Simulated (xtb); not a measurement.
xtb input (GFN2-xTB):

```bash
xtb mol.xyz --gfn 2 --sp --chrg -1 --uhf 0
```
mol.xyz:
```
4

Si     0.41461912    -0.24657735     0.36204208
F     -0.92783069    -0.92691346    -0.41534054
F      0.32284718     1.29476318    -0.33452072
H     -0.35981604     0.14143532     1.68016218
```

Output:

```
-----------------------------------------------------------
     |                   =====================                   |
     |                           x T B                           |
     |                   =====================                   |
     |                         S. Grimme                         |
     |          Mulliken Center for Theoretical Chemistry        |
     |                    University of Bonn                     |
      -----------------------------------------------------------

   xtb is free software: you can redistribute it and/or modify it under
   the terms of the GNU Lesser General Public License as published by
   the Free Software Foundation, either version 3 of the License, or
   (at your option) any later version.

   xtb is distributed in the hope that it will be useful,
   but WITHOUT ANY WARRANTY; without even the implied warranty of
   MERCHANTABILITY or FITNESS FOR A PARTICULAR PURPOSE.  See the
   GNU Lesser General Public License for more details.

   Cite this work as:
   * C. Bannwarth, E. Caldeweyher, S. Ehlert, A. Hansen, P. Pracht,
     J. Seibert, S. Spicher, S. Grimme, WIREs Comput. Mol. Sci., 2020, 11,
     e01493. DOI: 10.1002/wcms.1493

   for GFN2-xTB:
   * C. Bannwarth, S. Ehlert and S. Grimme., J. Chem. Theory Comput., 2019,
     15, 1652-1671. DOI: 10.1021/acs.jctc.8b01176
   for GFN1-xTB:
   * S. Grimme, C. Bannwarth, P. Shushkov, J. Chem. Theory Comput., 2017,
     13, 1989-2009. DOI: 10.1021/acs.jctc.7b00118
   for GFN0-xTB:
   * P. Pracht, E. Caldeweyher, S. Ehlert, S. Grimme, ChemRxiv, 2019, preprint.
     DOI: 10.26434/chemrxiv.8326202.v1
   for GFN-FF:
   * S. Spicher and S. Grimme, Angew. Chem. Int. Ed., 2020, 59, 15665-15673.
     DOI: 10.1002/anie.202004239

   for ALPB and GBSA implicit solvation:
   * S. Ehlert, M. Stahn, S. Spicher, S. Grimme, J. Chem. Theory Comput.,
     2021, 17, 4250-4261. DOI: 10.1021/acs.jctc.1c00471

   for ddCOSMO and CPCM-X implicit solvation:
   * M. Stahn, S. Ehlert, S. Grimme, J. Phys. Chem. A,
     2023, XX, XXXX-XXXX. DOI: 10.1021/acs.jpca.3c04382

   for DFT-D4:
   * E. Caldeweyher, C. Bannwarth and S. Grimme, J. Chem. Phys., 2017,
     147, 034112. DOI: 10.1063/1.4993215
   * E. Caldeweyher, S. Ehlert, A. Hansen, H. Neugebauer, S. Spicher,
     C. Bannwarth and S. Grimme, J. Chem. Phys., 2019, 150, 154122.
     DOI: 10.1063/1.5090222
   * E. Caldeweyher, J.-M. Mewes, S. Ehlert and S. Grimme, Phys. Chem. Chem. Phys.
     2020, 22, 8499-8512. DOI: 10.1039/D0CP00502A

   for sTDA-xTB:
   * S. Grimme and C. Bannwarth, J. Chem. Phys., 2016, 145, 054103.
     DOI: 10.1063/1.4959605

   in the mass-spec context:
   * V. Asgeirsson, C. Bauer and S. Grimme, Chem. Sci., 2017, 8, 4879.
[...]
        12                          0.0958348               2.6078
        13                          0.2384804               6.4894
        14                          0.2637156               7.1761
        15                          0.3122963               8.4980
       ...                                ...                  ...
        18                          1.0035063              27.3068
      -------------------------------------------------------------
                  HL-Gap            0.1490286 Eh            4.0553 eV
             Fermi-level            0.0086803 Eh            0.2362 eV

 SCC (total)                   0 d,  0 h,  0 min,  0.003 sec
 SCC setup                      ...        0 min,  0.000 sec (  4.384%)
 Dispersion                     ...        0 min,  0.000 sec (  1.522%)
 classical contributions        ...        0 min,  0.000 sec (  0.774%)
 integral evaluation            ...        0 min,  0.001 sec ( 14.686%)
 iterations                     ...        0 min,  0.002 sec ( 53.957%)
 molecular gradient             ...        0 min,  0.001 sec ( 19.673%)
 printout                       ...        0 min,  0.000 sec (  4.493%)

         :::::::::::::::::::::::::::::::::::::::::::::::::::::
         ::                     SUMMARY                     ::
         :::::::::::::::::::::::::::::::::::::::::::::::::::::
         :: total energy             -11.955729019286 Eh    ::
         :: gradient norm              0.014790905683 Eh/a0 ::
         :: HOMO-LUMO gap              4.055275304656 eV    ::
         ::.................................................::
         :: SCC energy               -11.969901418714 Eh    ::
         :: -> isotropic ES            0.183985057562 Eh    ::
         :: -> anisotropic ES         -0.013706640437 Eh    ::
         :: -> anisotropic XC         -0.007637233578 Eh    ::
         :: -> dispersion             -0.002317909114 Eh    ::
         :: repulsion energy           0.014172399428 Eh    ::
         :: add. restraining           0.000000000000 Eh    ::
         :: total charge              -1.000000000000 e     ::
         :::::::::::::::::::::::::::::::::::::::::::::::::::::

           -------------------------------------------------
          |                Property Printout                |
           -------------------------------------------------

    * Orbital Energies and Occupations

         #    Occupation            Energy/Eh            Energy/eV
      -------------------------------------------------------------
         1        2.0000           -0.5600748             -15.2404
         2        2.0000           -0.5177478             -14.0886
         3        2.0000           -0.3383172              -9.2061
         4        2.0000           -0.2438743              -6.6362
         5        2.0000           -0.2379221              -6.4742
         6        2.0000           -0.2359307              -6.4200
         7        2.0000           -0.2289142              -6.2291
         8        2.0000           -0.2238890              -6.0923
         9        2.0000           -0.1951604              -5.3106
        10        2.0000           -0.0658340              -1.7914 (HOMO)
        11                          0.0831946               2.2638 (LUMO)
        12                          0.0958348               2.6078
        13                          0.2384804               6.4894
Note: The following floating-point exceptions are signalling: IEEE_DENORMAL
normal termination of xtb
        14                          0.2637156               7.1761
        15                          0.3122963               8.4980
        16                          0.4929902              13.4149
        17                          0.8426364              22.9293
        18                          1.0035063              27.3068
      -------------------------------------------------------------
                  HL-Gap            0.1490286 Eh            4.0553 eV
             Fermi-level            0.0086803 Eh            0.2362 eV

     #   Z          covCN         q      C6AA      α(0)
     1  14 Si       2.264     0.266   188.735    29.552
     2   9 F        0.702    -0.462    14.347     4.473
     3   9 F        0.702    -0.462    14.347     4.473
     4   1 H        0.859    -0.342    31.504     8.793

 Mol. C6AA /au·bohr⁶  :        684.699186
 Mol. C8AA /au·bohr⁸  :      26603.123734
 Mol. α(0) /au        :         47.289350

Wiberg/Mayer (AO) data.
largest (>0.10) Wiberg bond orders for each atom

 ---------------------------------------------------------------------------
     #   Z sym  total        # sym  WBO       # sym  WBO       # sym  WBO
 ---------------------------------------------------------------------------
     1  14 Si   2.547 --     3 F    0.858     2 F    0.858     4 H    0.831
     2   9 F    0.906 --     1 Si   0.858
     3   9 F    0.906 --     1 Si   0.858
     4   1 H    0.883 --     1 Si   0.831
 ---------------------------------------------------------------------------

Topologies differ in total number of bonds
Writing topology from bond orders to xtbtopo.mol

molecular dipole:
                 x           y           z       tot (Debye)
 q only:        0.970      -0.537      -0.247
   full:       -0.015       0.015      -0.189       0.484
molecular quadrupole (traceless):
                xx          xy          yy          xz          yz          zz
 q only:        2.383      -3.218      -1.465       0.633      -0.443      -0.918
  q+dip:        1.127      -2.409      -1.893      -1.194       0.527       0.766
   full:       -0.403      -0.727      -1.349      -0.808       0.327       1.752

           -------------------------------------------------
          | TOTAL ENERGY              -11.955729019286 Eh   |
          | GRADIENT NORM               0.014790905683 Eh/α |
          | HOMO-LUMO GAP               4.055275304656 eV   |
           -------------------------------------------------

------------------------------------------------------------------------
------------------------------------------------------------------------
 total:
 SCF:
```
